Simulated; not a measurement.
Polarisabilities and homonuclear dispersion coefficients (atomic units). Code: a radial shooting solver on a logarithmic mesh with Libxc functionals. Model: scalar-relativistic Kohn-Sham, LB94 model potential, spin-unpolarised, spherical densities, finite nucleus; Fermi nuclear charge, rms radius of each element as measured or else 0.836 A^(1/3) + 0.57 fm. Response by self-consistent Sternheimer equations with the Hartree and adiabatic LDA kernel, the relativistic mass of each level held fixed and spin-orbit coupling left out. "Uncoupled" leaves out the induced potential. Quadrupole and octupole values are given only where no p, d or f shell is open.

| species | configuration | alpha1 (bohr^3) | alpha1, uncoupled | alpha2 (bohr^5) | alpha3 (bohr^7) | C6 | C8 | recommended alpha1 |
|---|---|---|---|---|---|---|---|---|
| Kr | [Kr] | 16.93 | 26.31 | 96.73 | 1212 | 130.0 | 3970 | 16.78 +/- 0.02 |
| Rb+ | [Kr] | 9.321 | 14.67 | 36.85 | 311.7 | 56.51 | 1229 | - |
| Sr2+ | [Kr] | 5.947 | 9.409 | 17.87 | 113.0 | 29.62 | 499.5 | - |
| Zr4+ | [Kr] | 3.025 | 4.800 | 6.004 | 24.60 | 10.94 | 125.1 | - |
| Nb5+ | [Kr] | 2.306 | 3.656 | 3.865 | 13.30 | 7.280 | 71.02 | - |
| Mo6+ | [Kr] | 1.809 | 2.864 | 2.605 | 7.677 | 5.045 | 42.64 | - |
| Tc7+ | [Kr] | 1.452 | 2.295 | 1.819 | 4.660 | 3.610 | 26.76 | - |
| Ru8+ | [Kr] | 1.187 | 1.871 | 1.308 | 2.946 | 2.651 | 17.40 | - |

Recommended values: Schwerdtfeger and Nagle, table of static dipole polarisabilities (2023 update), measured or computed.

Timing: 8 timed runs behind this needed 0.49 to 0.55 s of wall time each (median 0.51 s), on one thread (processor not recorded).
